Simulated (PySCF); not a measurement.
HO, charge -1, singlet, at a GFN2-xTB geometry (a state made from the parent by changing its charge) (in this run its highest filled SCF level lies above zero, so its values depend strongly on the basis, on diffuse functions most of all). Base run: BLYP/cc-pVDZ, TDA (PySCF).

Input for PySCF:
```python
from pyscf import gto, scf, dft, tdscf

mol = gto.M(
    atom='''
O    -0.00000000   -0.00000000   -0.10875400
H     0.00000000    0.00000000    0.87003197
''',
    basis='cc-pvdz',
    charge=-1,
    verbose=4,
)

mf = dft.RKS(mol)
mf.xc = 'blyp'
mf.kernel()
td = mf.TDA()
td.nstates = 5
td.kernel()
td.analyze()
```

Variants of this job, named by their change:

| change | first excitation (eV) | oscillator strength of the first | second (eV) |
|---|---|---|---|
| base | 3.50 | 0.011 | 3.50 |
| basis = 6-31G* | 4.73 | 0.008 | 4.73 |
| basis = def2-TZVPD | 3.12 | 0.050 | 3.12 |
| nstates = 10 | 3.50 | 0.011 | 3.50 |
| guess vectors = 13 for 5 states | 3.50 | 0.011 | 3.50 |
| nstates = 15 | 3.50 | 0.011 | 3.50 |
| functional = wb97x | 4.50 | 0.013 | 4.50 |
| functional = bhandhlyp | 4.49 | 0.013 | 4.49 |
| functional = camb3lyp | 4.07 | 0.012 | 4.07 |
| basis = def2-SVPD | 3.71 | 0.065 | 3.71 |

An iterative solver can miss low states, so a row lists the states that it found.
